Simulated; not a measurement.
One change: `C[O][Ga]([F])[SH]` becomes `C[O][Ga]([F])[F]`.

PBE0-D4/def2-TZVP geometries, multiplicity 1. Each molecule was computed in one conformer, which needn't be the lowest.

Scalar relativity is left out up to krypton.

```json
{"property": "HOMO energy (PBE/def2-TZVPP) / eV", "`C[O][Ga]([F])[SH]`": "-6.62"}
{"property": "size of the dipole moment (B3LYP/def2-TZVPP) / D", "`C[O][Ga]([F])[SH]`": "1.58"}
{"property": "HOMO energy (ωB97M-V/def2-TZVPP) / eV", "`C[O][Ga]([F])[SH]`": "-10.26"}
{"property": "ideal-gas entropy at 298 K and 1 bar (rigid rotor, harmonic PBE0-D4/def2-TZVP) / J/(mol·K)", "`C[O][Ga]([F])[SH]`": "380"}
{"property": "LUMO energy (B3LYP/def2-TZVPP) / eV", "`C[O][Ga]([F])[SH]`": "-1.46"}
{"property": "LUMO energy (PBE/def2-TZVPP) / eV", "`C[O][Ga]([F])[SH]`": "-2.08"}
```

Problem. What does the change do to each property? (Estimate.)

Solution. The program gave:
```csv
property,`C[O][Ga]([F])[F]`,shift
HOMO energy (PBE/def2-TZVPP) / eV,-7.17,-0.55
size of the dipole moment (B3LYP/def2-TZVPP) / D,2.29,0.71
HOMO energy (ωB97M-V/def2-TZVPP) / eV,-11.15,-0.89
"ideal-gas entropy at 298 K and 1 bar (rigid rotor, harmonic PBE0-D4/def2-TZVP) / J/(mol·K)",360,-20
LUMO energy (B3LYP/def2-TZVPP) / eV,-2.08,-0.62
LUMO energy (PBE/def2-TZVPP) / eV,-2.68,-0.60
```

With PBE0 the HOMO falls by 0.72 eV and the LUMO falls by 0.56 eV, so the gap widens by about 0.16 eV. PBE moves the HOMO by -0.55 eV and ωB97M-V by -0.89 eV. The zero-point energy changes by -19.5 kJ/mol with -3 modes. Dipoles are sizes alone; their direction can turn. Modes under 60 cm⁻¹, often nearly free rotors, make the harmonic entropy too high.

B3LYP here is the variant with VWN-RPA as its local correlation; programs differ in this.

Positive LUMOs are unbound, so they and the gaps depend on the basis.

Wall-clock times of runs on species here (8 to 9 atoms): PBE0-D4/def2-TZVPP single point (2 runs), 4.6 to 7 s each on 2 to 4 threads; PBE0-D4/def2-TZVP vibrational analysis (2 runs), 81 s to 5.2 min each on 2 to 4 threads, plus one NVIDIA H100 GPU for one of the runs. The processor was AMD EPYC 7R13 (where recorded). Some hosts and some GPUs were shared, so the times are rough. The program was a development build.
